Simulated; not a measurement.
The mean radii <r> (bohr) of the occupied orbitals of an atom or ion are listed with their occupations. Method: scalar-relativistic Kohn-Sham, PBE, spin-polarised, spherical densities, finite nucleus; Fermi nuclear charge, rms radius of each element as measured or else 0.836 A^(1/3) + 0.57 fm; computed with a radial shooting solver on a logarithmic mesh with Libxc functionals.

orbital  occ.      <r>
1s          2  0.01504
2s          2  0.06326
2p          6  0.05800
3s          2   0.1632
3p          6   0.1660
3d         10   0.1506
4s          2   0.3567
4p          6   0.3816
4d         10   0.3987
4f         14   0.4071
5s          2   0.7691
5p          6   0.8706
5d         10    1.076
6s          2    1.865
6p          6    2.479

Name the element and its charge.

Answer. Z = 86, radon, charge 0: Rn in [Hg] 6p(up 3, down 3). The 1s radius gives Z: for a bare nucleus <r> = (2 gamma + 1)/(2Z) with gamma = sqrt(1 - (Z/c)^2), 0.01487 bohr for Z = 86, and screening makes it slightly larger (0.01504 here). The occupations add up to 86, and the charge is Z minus that.

Time and hardware: the run behind this took 0.31 s of wall time on one thread (processor not recorded).
